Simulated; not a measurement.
A made-up structure of C2H4SSi, closed shell:

S1  (0.133, 2.266, 0.274)
C2  (0.093, 0.550, 0.222)
C3  (0.409, -0.439, 1.066)
Si4  (-0.204, -1.090, -0.494)
H5  (-0.344, 2.485, -0.961)
H6  (0.925, -0.106, 0.211)
H7  (0.699, -1.643, -1.533)
H8  (-1.583, -1.616, -0.647)
(Å)

It is relaxed with PBE-D4/def2-SVP and then PBE0-D4/def2-TZVP. Atoms count as bonded within 1.22 times the sum of their covalent radii (H–H: 0.88 Å). The end point is not checked to be a true minimum.

Question: Does its bonding change? (A judgement: the text doesn't fix the answer.)

Answer: The calculation gives: Yes. Formed: none; broken: C2–H6, Si4–H6.

Where it ends: The first stage lowers the energy by 5.26 eV in 15 steps. It ends as C₂H₄SSi (SC1=C[SiH2]1):
```xyz
8
angstrom
S 0.1167 2.3181 0.0475
C 0.1366 0.6021 -0.0260
C 0.6816 -0.3812 0.6990
Si -0.2546 -1.0418 -0.6864
H -0.6460 2.5256 -1.0367
H 1.2999 -0.4479 1.5840
H 0.4004 -1.5426 -1.9193
H -1.6080 -1.6257 -0.5224
```

For scale, one of the runs: PBE0-D4/def2-TZVP relaxation, 160 basis functions, launched by `dft run in.yaml --threads 2 --pin off --events-out ev --progress --plain --max-ram 4352MiB`. Hardware: 2 CPU threads of an Intel Xeon Platinum 8488C, shared host. Wall time about 23 s.
